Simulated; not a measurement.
Results of a calculation; reference values are marked as such.
All-electron atom: the radium ion Ra18+ in [Kr] 4d10 4f14 5s1.75 5p6 5d2.25 (fractional occupations, a model configuration). Level of theory: Dirac Kohn-Sham, HCTH/407, spin-unpolarised, spherical densities, point nucleus; open shells fill j = l - 1/2 first (a radial shooting solver on a logarithmic mesh with Libxc functionals).

X-ray form factor f0, the Fourier transform of the density (f0(0) = 70):

sin(theta)/lambda (1/angstrom),f0 (electrons)
0.05,69.771
0.1,69.095
0.15,67.998
0.2,66.523
0.25,64.726
0.3,62.671
0.4,58.048
0.5,53.157
0.6,48.389
0.8,40.036
1,33.477
1.25,27.206
1.5,22.486
2,16.651

Cost: the calculation behind this took 0.23 s of wall time on one thread (processor not recorded).
